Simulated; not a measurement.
C₄H₉, SMILES [CH2]C(C)C, multiplicity 2. Atoms are numbered in the order given.

```xyz
13

C      0.1203     1.4853     0.0000
C     -0.3698     0.0711     0.0000
C      0.0906    -0.6810    -1.2646
C      0.0906    -0.6810     1.2646
H     -0.5605     2.3395     0.0000
H      1.1970     1.6858     0.0000
H     -1.4741     0.0855     0.0000
H     -0.2855    -1.7175    -1.2665
H     -0.2665    -0.1840    -2.1797
H      1.1919    -0.7225    -1.3123
H     -0.2855    -1.7175     1.2665
H     -0.2665    -0.1840     2.1797
H      1.1919    -0.7225     1.3123
```
Charge 0, spin multiplicity 2.

Geometry: B3LYP-D3(BJ)/def2-SVP. The isomer is the one that the SMILES or the coordinates give; other isomers of the formula were not compared.

Two levels are set side by side: PBE-D3(BJ)/def2-SVP and B3LYP-D3(BJ)/def2-SVP. Each level has its own optimised geometry; the coordinates shown are those of the second. Differences are taken from unrounded values.

```json
[
 {"quantity": "mean bond length (Å)", "B3LYP-D3(BJ)": "1.207", "PBE-D3(BJ)": "1.213", "PBE-D3(BJ) minus B3LYP-D3(BJ)": "0.006"},
 {"quantity": "bond C1–C2 (Å)", "B3LYP-D3(BJ)": "1.497", "PBE-D3(BJ)": "1.497", "PBE-D3(BJ) minus B3LYP-D3(BJ)": "0.000"},
 {"quantity": "bond C2–C3 (Å)", "B3LYP-D3(BJ)": "1.542", "PBE-D3(BJ)": "1.544", "PBE-D3(BJ) minus B3LYP-D3(BJ)": "0.002"},
 {"quantity": "bond C2–C4 (Å)", "B3LYP-D3(BJ)": "1.542", "PBE-D3(BJ)": "1.544", "PBE-D3(BJ) minus B3LYP-D3(BJ)": "0.002"},
 {"quantity": "bond C1–H5 (Å)", "B3LYP-D3(BJ)": "1.092", "PBE-D3(BJ)": "1.100", "PBE-D3(BJ) minus B3LYP-D3(BJ)": "0.008"},
 {"quantity": "bond C1–H6 (Å)", "B3LYP-D3(BJ)": "1.095", "PBE-D3(BJ)": "1.103", "PBE-D3(BJ) minus B3LYP-D3(BJ)": "0.008"},
 {"quantity": "bond C2–H7 (Å)", "B3LYP-D3(BJ)": "1.104", "PBE-D3(BJ)": "1.113", "PBE-D3(BJ) minus B3LYP-D3(BJ)": "0.008"},
 {"quantity": "bond C3–H8 (Å)", "B3LYP-D3(BJ)": "1.103", "PBE-D3(BJ)": "1.110", "PBE-D3(BJ) minus B3LYP-D3(BJ)": "0.008"},
 {"quantity": "bond C3–H9 (Å)", "B3LYP-D3(BJ)": "1.101", "PBE-D3(BJ)": "1.108", "PBE-D3(BJ) minus B3LYP-D3(BJ)": "0.007"},
 {"quantity": "bond C3–H10 (Å)", "B3LYP-D3(BJ)": "1.103", "PBE-D3(BJ)": "1.111", "PBE-D3(BJ) minus B3LYP-D3(BJ)": "0.007"},
 {"quantity": "bond C4–H11 (Å)", "B3LYP-D3(BJ)": "1.103", "PBE-D3(BJ)": "1.110", "PBE-D3(BJ) minus B3LYP-D3(BJ)": "0.008"},
 {"quantity": "bond C4–H12 (Å)", "B3LYP-D3(BJ)": "1.101", "PBE-D3(BJ)": "1.108", "PBE-D3(BJ) minus B3LYP-D3(BJ)": "0.007"},
 {"quantity": "bond C4–H13 (Å)", "B3LYP-D3(BJ)": "1.103", "PBE-D3(BJ)": "1.111", "PBE-D3(BJ) minus B3LYP-D3(BJ)": "0.007"}
]
```

GGA bonds tend to be longer and softer than those of functionals with exact exchange. Differences between two approximate levels are no errors against the true value.
